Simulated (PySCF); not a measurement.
Mg(F)(OH) (FHMgO), SMILES [OH][Mg][F]. Atoms are numbered in the order given.

```xyz
4

Mg     0.0208    -0.0318     0.0000
F     -0.0025    -1.8009     0.0000
O     -0.0860     1.7557     0.0000
H      0.4619     2.5450     0.0000
```
Charge 0, spin multiplicity 1.

The structure is a stationary point at PBE-D3(BJ)/def2-TZVP. The values are those of a single conformer.

The numbers are results of B3LYP/def2-TZVPD (PySCF), not measurements.

Mulliken values depend strongly on the basis, most of all with diffuse functions as here. ESP charges are fitted to the potential on shells at 1.4 to 2.0 van der Waals radii. Atomic charges (e):

| atom | Mulliken | IAO | meta-Löwdin | ESP fit |
|---|---|---|---|---|
| Mg1 | 1.13 | 1.74 | (withheld) | 1.22 |
| F2 | -0.67 | -0.89 | (withheld) | -0.63 |
| O3 | -0.69 | -1.22 | (withheld) | -0.96 |
| H4 | 0.22 | 0.36 | (withheld) | 0.37 |

Q: Complete the blanks. (Estimate from the structure and the level; the computed values follow.)

A: 
- Mg1, meta-Löwdin: 1.67
- F2, meta-Löwdin: -0.86
- O3, meta-Löwdin: -1.15
- H4, meta-Löwdin: 0.33
